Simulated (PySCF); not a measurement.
Someone meant to run BLYP/def2-SVP in PySCF on C$_{3}$H$_{6}$, triplet, geometry from GFN2-xTB (a higher spin typed on purpose: for a closed-shell molecule this is an excited state).

Input for PySCF:
```python
from pyscf import gto, scf, dft

mol = gto.M(
    atom='''
C    -1.241870    0.001745   -0.183259
C     0.094920    0.162232    0.457562
C     1.324272   -0.137884   -0.196935
H    -1.811057   -0.803513    0.293912
H    -1.836059    0.912801   -0.075603
H    -1.138335   -0.230775   -1.240192
H     0.095381    0.485658    1.492119
H     1.869677    0.607555   -0.757171
H     1.756461   -1.128285   -0.177273
''',
    basis='deef2-svp',
    charge=0,
    spin=2,
    verbose=4,
)

mf = dft.UKS(mol)
mf.xc = 'blyp'
mf.kernel()
mf.analyze()
```

What the program printed (banner, timings and long lists left out):

```
Traceback (most recent call last):
  File "site-packages/pyscf/gto/basis/__init__.py", line 695, in load
  File "site-packages/basis_set_exchange/api.py", line 213, in get_basis
  File "site-packages/basis_set_exchange/api.py", line 84, in _get_basis_metadata
KeyError: 'Basis set deef2-svp does not exist'

During handling of the above exception, another exception occurred:

Traceback (most recent call last):
  File "input.py", line 3, in <module>
  File "site-packages/pyscf/gto/mole.py", line 119, in M
  File "site-packages/pyscf/gto/mole.py", line 2563, in build
  File "site-packages/pyscf/gto/mole.py", line 458, in format_basis
  File "site-packages/pyscf/gto/mole.py", line 493, in converter
  File "site-packages/pyscf/gto/mole.py", line 486, in load
  File "site-packages/pyscf/gto/basis/__init__.py", line 698, in load
pyscf.lib.exceptions.BasisNotFoundError: deef2-svp
```

Problem. Why isn't this the intended calculation, and what should change?

Solution. The basis name is misspelt as deef2-svp. The program stops before any SCF cycle: `pyscf.lib.exceptions.BasisNotFoundError: deef2-svp`. Mend: type def2-SVP.
```diff
 ''',
-    basis='deef2-svp',
+    basis='def2-svp',
     charge=0,
```
The mended run converges to -117.63606 Eh.
